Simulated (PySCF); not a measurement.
# Electric field gradients of TcMe(H2O)O3, CH₅O₄Tc

Geometry:
```tsv
atom	x (Å)	y (Å)	z (Å)
Tc1	-0.040	0.172	-0.076
C2	0.135	0.194	1.978
H3	-0.858	0.379	2.412
H4	0.831	0.995	2.262
H5	0.519	-0.783	2.305
O6	-0.210	0.015	-2.695
H7	-0.726	-0.793	-2.806
H8	0.691	-0.239	-2.932
O9	1.539	-0.139	-0.538
O10	-0.601	1.713	-0.370
O11	-1.141	-1.068	-0.301
```

Method: field gradients with picture change at PBE0/pcSseg-1 (x2c-TZVPall-2c with s functions decontracted on Tc), two-component X2C with spin–orbit coupling (screened-nuclear two-electron part), no solvent, Gaussian nuclear model, structure from PBE0-D3(BJ)/def2-SVP; PySCF 2.14 with density-fitted X2C routines.

Quadrupole moments (barn): 99Tc -0.129, 17O -0.02558. Density functionals give field gradients at transition metals only roughly, most of all for d10 centres.

Question: Give Vzz, the asymmetry η and eQq/h.

Answer: 
```json
{"nucleus": "99Tc", "atoms": "Tc1", "Vzz (au)": "1.390", "η": "0.00", "eQq/h (MHz)": "-42.1"}
{"nucleus": "17O", "atoms": "O6", "Vzz (au)": "-1.732", "η": "0.78", "eQq/h (MHz)": "10.41"}
{"nucleus": "17O", "atoms": "O9/O10/O11", "Vzz (au)": "0.899", "η": "0.77", "eQq/h (MHz)": "-5.40"}
```

Question: What do the heavy atoms' gradients become without picture change?

Answer: 
```csv
atoms,with picture change,without
Tc1,1.390,1.488
```

Vzz in au. Without picture change the untransformed operator acts on decoupled orbitals, whose amplitude near the nucleus is too large.

The PySCF run behind this (11 atoms in its input) took 3.4 min of wall time on one thread of Arm Neoverse V1, with a peak memory of 1.4 GiB. The host was shared, so the time is rough.
